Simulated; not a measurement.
Relaxation of neopentasilane (multiplicity 3). Method: PBE0/def2-TZVP, unrestricted.

Input:
```yaml
crystal:
  periodic: [false, false, false]
  atoms:
    - { symbol: Si, position_ang: [-0.3965, -0.8871, -2.1295] }
    - { symbol: Si, position_ang: [0.0257, 0.0157, -0.0145] }
    - { symbol: Si, position_ang: [-0.0027, 2.3342, -0.1091] }
    - { symbol: Si, position_ang: [-1.6515, -0.7114, 1.4745] }
    - { symbol: Si, position_ang: [2.0812, -0.7479, 0.7808] }
    - { symbol: H, position_ang: [-1.7038, -0.4209, -2.6613] }
    - { symbol: H, position_ang: [-0.4252, -2.3402, -2.137] }
    - { symbol: H, position_ang: [0.5858, -0.5045, -3.1072] }
    - { symbol: H, position_ang: [0.2782, 2.9529, 1.2033] }
    - { symbol: H, position_ang: [-1.3185, 2.8949, -0.5836] }
    - { symbol: H, position_ang: [1.0196, 2.8375, -1.0326] }
    - { symbol: H, position_ang: [-3.0204, -0.2647, 1.0458] }
    - { symbol: H, position_ang: [-1.7481, -2.1864, 1.5604] }
    - { symbol: H, position_ang: [-1.4987, -0.1985, 2.8398] }
    - { symbol: H, position_ang: [2.1572, -2.234, 0.8956] }
    - { symbol: H, position_ang: [3.2129, -0.303, -0.1061] }
    - { symbol: H, position_ang: [2.4049, -0.2365, 2.0806] }
basis:
  gaussian: { orbitals: def2-TZVP }
hamiltonian:
  xc: pbe0
magnetization:
  spin_polarized: true
  initial_magnetization: 2
relax:
  f_tol: 0.004
  max_steps: 150
  escape_saddle: false
```

Output:

```
[...]
integrals: 0.27 GiB planned
1868 factors; their error is unknown
mean field: 3.06 GiB planned
mean field -39564.90386761 eV, -1453.9833990796 hartree, gradient 1.9e-5 eV, S^2 2.008837; 0 other end points of the search recorded, 0 dependent functions left out
the calculation of the forces begins
reference -39564.90392103 eV, -1453.9834010428 hartree; 42, 40 occupied and 215, 217 virtual orbitals, 1868 factors
relax step  26: F+E_penalty+E_count = -39564.90386761 eV  Δ(F+E_penalty+E_count) = -2.098e-5 eV  max|allowed force component| = 5.796e-3 eV/Å  Δτ_max = 0.0144 Å  (27 SCF iters, accepted)
these checks for a lower state are left out or cut short: starts, cluster_reference, orbital_swaps, neighbouring_geometries, increment
integrals: 0.27 GiB planned
1868 factors; their error is unknown
mean field: 3.06 GiB planned
mean field -39564.90390239 eV, -1453.9834003578 hartree, gradient 1.7e-5 eV, S^2 2.008837; 0 other end points of the search recorded, 0 dependent functions left out
the calculation of the forces begins
reference -39564.90395581 eV, -1453.9834023208 hartree; 42, 40 occupied and 215, 217 virtual orbitals, 1868 factors
relax step  27: F+E_penalty+E_count = -39564.90390239 eV  Δ(F+E_penalty+E_count) = -3.478e-5 eV  max|allowed force component| = 8.052e-3 eV/Å  Δτ_max = 0.0215 Å  (27 SCF iters, accepted)
these checks for a lower state are left out or cut short: starts, cluster_reference, orbital_swaps, neighbouring_geometries, increment
integrals: 0.27 GiB planned
1868 factors; their error is unknown
mean field: 3.06 GiB planned
mean field -39564.90393439 eV, -1453.9834015338 hartree, gradient 1.2e-5 eV, S^2 2.008841; 0 other end points of the search recorded, 0 dependent functions left out
the calculation of the forces begins
reference -39564.90398781 eV, -1453.9834034967 hartree; 42, 40 occupied and 215, 217 virtual orbitals, 1868 factors
relax step  28: F+E_penalty+E_count = -39564.90393439 eV  Δ(F+E_penalty+E_count) = -3.200e-5 eV  max|allowed force component| = 4.465e-3 eV/Å  Δτ_max = 0.0156 Å  (28 SCF iters, accepted)
these checks for a lower state are left out or cut short: starts, cluster_reference, orbital_swaps, neighbouring_geometries, increment
integrals: 0.27 GiB planned
1868 factors; their error is unknown
mean field: 3.06 GiB planned
mean field evaluation 352: about -39564.9039 eV, gradient 9.1e-5 eV
mean field -39564.90387624 eV, -1453.9833993969 hartree, gradient 1.4e-5 eV, S^2 2.008837; 0 other end points of the search recorded, 0 dependent functions left out
the calculation of the forces begins
reference -39564.90392967 eV, -1453.9834013603 hartree; 42, 40 occupied and 215, 217 virtual orbitals, 1868 factors
relax step  29: F+E_penalty+E_count = -39564.90387624 eV  Δ(F+E_penalty+E_count) = +5.815e-5 eV  max|allowed force component| = 2.053e-2 eV/Å  Δτ_max = 0.0254 Å  (33 SCF iters, rejected (line search))
these checks for a lower state are left out or cut short: starts, cluster_reference, orbital_swaps, neighbouring_geometries, increment
integrals: 0.27 GiB planned
1868 factors; their error is unknown
mean field: 3.06 GiB planned
mean field -39564.90395996 eV, -1453.9834024734 hartree, gradient 2.3e-5 eV, S^2 2.008837; 0 other end points of the search recorded, 0 dependent functions left out
the calculation of the forces begins
reference -39564.90401338 eV, -1453.9834044365 hartree; 42, 40 occupied and 215, 217 virtual orbitals, 1868 factors
relax step  30: F+E_penalty+E_count = -39564.90395996 eV  Δ(F+E_penalty+E_count) = -2.557e-5 eV  max|allowed force component| = 3.831e-3 eV/Å  Δτ_max = 0.0125 Å  (27 SCF iters, accepted)
these checks for a lower state are left out or cut short: starts, cluster_reference, orbital_swaps, neighbouring_geometries, increment
integrals: 0.27 GiB planned
1868 factors; their error is unknown
mean field: 3.06 GiB planned
mean field -39564.90392589 eV, -1453.9834012213 hartree, gradient 1.4e-5 eV, S^2 2.008857; 0 other end points of the search recorded, 0 dependent functions left out
the calculation of the forces begins
reference -39564.90397933 eV, -1453.9834031851 hartree; 42, 40 occupied and 215, 217 virtual orbitals, 1868 factors
relax step  31: F+E_penalty+E_count = -39564.90392589 eV  Δ(F+E_penalty+E_count) = +3.407e-5 eV  max|allowed force component| = 1.470e-2 eV/Å  Δτ_max = 0.0214 Å  (33 SCF iters, rejected (line search))
these checks for a lower state are left out or cut short: starts, cluster_reference, orbital_swaps, neighbouring_geometries, increment
integrals: 0.27 GiB planned
1868 factors; their error is unknown
mean field: 3.06 GiB planned
mean field -39564.90397754 eV, -1453.9834031193 hartree, gradient 2.2e-5 eV, S^2 2.008834; 0 other end points of the search recorded, 0 dependent functions left out
the calculation of the forces begins
reference -39564.90403097 eV, -1453.9834050829 hartree; 42, 40 occupied and 215, 217 virtual orbitals, 1868 factors
relax step  32: F+E_penalty+E_count = -39564.90397754 eV  Δ(F+E_penalty+E_count) = -1.758e-5 eV  max|allowed force component| = 4.248e-3 eV/Å  Δτ_max = 0.0107 Å  (27 SCF iters, accepted)
these checks for a lower state are left out or cut short: starts, cluster_reference, orbital_swaps, neighbouring_geometries, increment
integrals: 0.27 GiB planned
1868 factors; their error is unknown
mean field: 3.06 GiB planned
mean field -39564.90398193 eV, -1453.9834032808 hartree, gradient 9.7e-6 eV, S^2 2.008841; 0 other end points of the search recorded, 0 dependent functions left out
the calculation of the forces begins
reference -39564.90403537 eV, -1453.9834052447 hartree; 42, 40 occupied and 215, 217 virtual orbitals, 1868 factors
relax step  33: F+E_penalty+E_count = -39564.90398193 eV  Δ(F+E_penalty+E_count) = -4.393e-6 eV  max|allowed force component| = 4.424e-3 eV/Å  Δτ_max = 0.0096 Å  (28 SCF iters, accepted)
these checks for a lower state are left out or cut short: starts, cluster_reference, orbital_swaps, neighbouring_geometries, increment
integrals: 0.27 GiB planned
1868 factors; their error is unknown
mean field: 3.06 GiB planned
mean field -39564.90399036 eV, -1453.9834035905 hartree, gradient 3.8e-5 eV, S^2 2.008840; 0 other end points of the search recorded, 0 dependent functions left out
the calculation of the forces begins
reference -39564.90404380 eV, -1453.9834055543 hartree; 42, 40 occupied and 215, 217 virtual orbitals, 1868 factors
relax step  34: F+E_penalty+E_count = -39564.90399036 eV  Δ(F+E_penalty+E_count) = -8.428e-6 eV  max|allowed force component| = 1.964e-3 eV/Å  Δτ_max = 0.0021 Å  (25 SCF iters, accepted)
integrals: 0.27 GiB planned
1868 factors; their error is unknown
mean field: 3.06 GiB planned
mean field evaluation 384: about -39564.7407 eV, gradient 1.2e-1 eV
mean field -39564.90399036 eV, -1453.9834035905 hartree, gradient 3.8e-5 eV, S^2 2.008840; 1 other end points of the search recorded, 0 dependent functions left out
the calculation of the forces begins
reference -39564.90404380 eV, -1453.9834055543 hartree; 42, 40 occupied and 215, 217 virtual orbitals, 1868 factors
Total energy: -39564.90404380 eV, -1453.9834055543 hartree
Atom 0 at    -0.382017    -0.618303    -2.206616 Å, force    -0.001169    -0.001964     0.000277 eV/Å
Atom 1 at    -0.409733     0.503591    -0.167780 Å, force     0.001338    -0.000261     0.000177 eV/Å
Atom 2 at    -0.363879     2.828218    -0.260210 Å, force     0.000399    -0.000328     0.000582 eV/Å
Atom 3 at    -1.697070    -0.444243     1.523550 Å, force    -0.000826    -0.001673    -0.000734 eV/Å
Atom 4 at     2.454134    -2.106873     0.964169 Å, force    -0.001742     0.000902    -0.001317 eV/Å
Atom 5 at    -1.672377    -0.471772    -2.937302 Å, force     0.001149    -0.000099     0.000020 eV/Å
Atom 6 at    -0.135996    -2.066923    -1.974791 Å, force    -0.000143     0.001171    -0.000683 eV/Å
Atom 7 at     0.705116    -0.071274    -3.061863 Å, force    -0.000162     0.000109     0.000963 eV/Å
Atom 8 at    -0.093457     3.375883     1.095945 Å, force     0.000066     0.000317     0.000033 eV/Å
Atom 9 at    -1.656437     3.389888    -0.743445 Å, force    -0.001128     0.001222    -0.000437 eV/Å
Atom 10 at     0.713340     3.269267    -1.186087 Å, force     0.000236     0.000361    -0.000227 eV/Å
Atom 11 at    -3.155759    -0.275110     1.270567 Å, force     0.000761    -0.000087     0.000634 eV/Å
Atom 12 at    -1.402808    -1.899335     1.617729 Å, force    -0.000435     0.001161     0.000260 eV/Å
Atom 13 at    -1.368869     0.203208     2.821855 Å, force     0.000435     0.000040    -0.000593 eV/Å
Atom 14 at     3.501799    -3.077902     1.377580 Å, force     0.001683    -0.000975     0.000682 eV/Å
Atom 15 at     2.886717    -1.325202    -0.223906 Å, force    -0.000073    -0.000161    -0.000187 eV/Å
Atom 16 at     2.077396    -1.213017     2.090505 Å, force    -0.000391     0.000267     0.000550 eV/Å
Dipole moment:    -0.012294    -0.001239    -0.004217 e Å
```

Vibrations at the relaxed geometry, end of the output:

```
Atom 10 at     0.713340     3.269267    -1.186087 Å, force     0.000246     0.000392    -0.000197 eV/Å
Atom 11 at    -3.155759    -0.275110     1.270567 Å, force     0.000721    -0.000109     0.000673 eV/Å
Atom 12 at    -1.402808    -1.899335     1.617729 Å, force    -0.000387     0.001151     0.000186 eV/Å
Atom 13 at    -1.368869     0.203208     2.821855 Å, force     0.000449     0.000023    -0.000592 eV/Å
Atom 14 at     3.501799    -3.077902     1.377580 Å, force     0.001674    -0.000987     0.000677 eV/Å
Atom 15 at     2.886717    -1.325203    -0.223906 Å, force    -0.000050    -0.000211    -0.000146 eV/Å
Atom 16 at     2.077396    -1.213017     2.090505 Å, force    -0.000407     0.000195     0.000542 eV/Å
Dipole moment:    -0.012294    -0.001243    -0.004222 e Å
Vibrations: 15.36 16.12 29.25 44.16 60.40 63.27 63.72 75.48 86.74 87.13 101.64 129.16 317.71 460.77 461.13 467.70 481.48 482.01 532.71 576.71 577.16 748.89 852.71 853.96 900.14 917.48 924.29 928.41 928.86 932.95 934.03 937.00 937.61 2198.27 2199.76 2200.46 2204.53 2216.64 2217.65 2220.33 2224.45 2226.41 2227.34 2235.72 2237.77 cm⁻¹, zero-point energy 2.636864 eV
```

Outcome: it ends as separated H9Si4 + H3Si (closest contact H7···H16 3.6 Å), SMILES [SiH3].[SiH3][Si]([SiH3])[SiH3]; very flat minimum (lowest mode 15 cm⁻¹; its symmetry is not resolved). Which piece holds the spin is not read from the run. Distances between the pieces and their soft modes are only loosely converged. At this level the state lies 70.1 kcal/mol above the end found at multiplicity 1. <S²> = 2.01. Bonds are judged by distance (1.2 times the sum of covalent radii, 1.32 for bridging hydrogen, 1.5 where pieces are held stiffly; atoms across a flat four-ring of two O, N, S or halogen bridges, and doubly bridged s-block atoms, are not joined). Atom labels in these lines count from 1, the log counts from 0.
